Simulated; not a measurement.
C4H8Ge can be A, `C=[CH][GeH]1[CH2][CH2]1`, or B, `C#CC[CH2][GeH3]`.

Program: an electronic-structure code. Geometries: PBE0-D4/def2-TZVP. ΔE: electronic, gas phase. CCSD(T)/CBS adds triple-zeta CCSD(T) − MP2 to the extrapolated MP2 energy (def2 sets, frozen cores). DFT in def2-TZVPP. B3LYP here is the variant with VWN-RPA as its local correlation; programs differ in this. For Ge outer-core shells are correlated without core-valence functions, which leaves a few kJ/mol of doubt a bond. Scalar relativity is left out up to krypton. Each species was taken in one conformer, which may not be the lowest.

(1) Which isomer does CCSD(T)/CBS put lower? Give the gap. (An estimate is asked.)

(2) Give E(B) − E(A) in kcal/mol with r2SCAN-D4, B3LYP-D4, B2PLYP, ωB97M-V, PBE0-D4, B3LYP, MP2/def2-TZVPP. (Estimate.)

Largest T1 diagnostic: 0.011.

Results:

(1) Computed: A, by 4.7 kcal/mol.

(2) The calculation gave: r2SCAN-D4 6.4, B3LYP-D4 2.9, B2PLYP 2.2, ωB97M-V 3.8, PBE0-D4 7.0, B3LYP 2.3, MP2/def2-TZVPP 3.9. None reverses the order clearly.

In def2-TZVPP, CCSD(T) changes the Hartree–Fock value by +8.7 kcal/mol (the triples alone add +1.2 kcal/mol) and MP2 changes it by +8.7 kcal/mol.

Wall times of runs on species here (13 atoms): PBE0-D4/def2-TZVPP single point (2 runs), 1.7 to 2.3 s each; PBE0-D4/def2-TZVP relaxation (2 runs), 9 to 25 s each. They ran on one NVIDIA H100 GPU, with 2 threads of AMD EPYC 7R13. The hosts and some GPUs were shared, and the program was a development build.
